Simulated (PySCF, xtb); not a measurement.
C₂H₂BF₂N, SMILES FB1C=N[C@H]1F.

xtb 6.7.1 with GFN2-xTB at its own geometry gives an orbital gap of 2.86 eV and a dipole moment of 1.81 D.

The structure is a stationary point at r2SCAN-D4/def2-SVP. The structure was generated by enumeration; whether it is a known compound was not checked.

What does PBE/def2-TZVP run with PySCF give? (The exact figures need the calculation; the answer reports its results.)

gap 3.60 eV (levels -6.69 and -3.09 eV), dipole 2.40 D.
